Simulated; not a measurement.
Q: All-electron atom: Rg in [Hg] 5f14 6p5 6d10 7s1 6f1 (a chosen configuration; the ground configuration is not known). Method: scalar-relativistic Kohn-Sham, PBEsol, spin-polarised, spherical densities, finite nucleus; open shells are filled with parallel spins first (spin-orbit coupling, left out, can overturn this in heavy ions); Fermi nuclear charge, rms radius 6.05 fm (estimated from 0.836 A^(1/3) + 0.57 fm); computed with a radial shooting solver on a logarithmic mesh with Libxc functionals. Some entries of the table are withheld. Estimate them.

orbital,occ.,eigenvalue (hartree),<r> (bohr)
1s up,1,-6888.089,0.009985
1s down,1,-6888.085,0.009985
2s up,1,-1396.007,0.04191
2s down,1,-1396.004,0.04191
2p up,3,-1056.207,0.04206
2p down,3,-1056.204,0.04206
3s up,1,-373.2387,0.1093
3s down,1,-373.2364,0.1093
3p up,3,-282.4613,0.1187
3p down,3,-282.4590,0.1187
3d up,5,-226.1798,0.1095
3d down,5,-226.1776,0.1095
4s up,1,-106.0805,0.2333
4s down,1,-106.0772,0.2333
4p up,3,-76.69544,0.2612
4p down,3,-76.69200,0.2612
4d up,5,-55.28124,0.2698
4d down,5,-55.27759,0.2698
4f up,7,-35.23876,0.2564
4f down,7,-35.23529,0.2564
5s up,1,-27.35922,0.4613
5s down,1,-27.35278,0.4613
5p up,3,-17.60150,0.5331
5p down,3,-17.59530,0.5330
5d up,5,-9.84596,0.6026
5d down,5,-9.83784,0.6024
6s up,1,-5.04859,0.9483
6s down,1,-5.02162,0.9476
5f up,7,-2.74605,0.7285
5f down,7,-2.73197,0.7273
6p up,3,-2.46304,1.189
6p down,2,-2.43115,1.188
7s up,1,-0.58836,2.373
6d up,5,-0.57677,1.732
7s down,0,-0.55874,2.386
6d down,5,-0.54486,1.735
7p up,0,(1),3.556
7p down,0,(2),3.660
7d up,0,(3),(4)
6f up,1,-0.01713,16.87

A: 
(1) 7p up eigenvalue (hartree): -0.21018
(2) 7p down eigenvalue (hartree): -0.18968
(3) 7d up eigenvalue (hartree): -0.03874
(4) 7d up <r> (bohr): 11.28

Run time: the calculation behind this took 0.56 s (wall time) on one thread (processor not recorded).
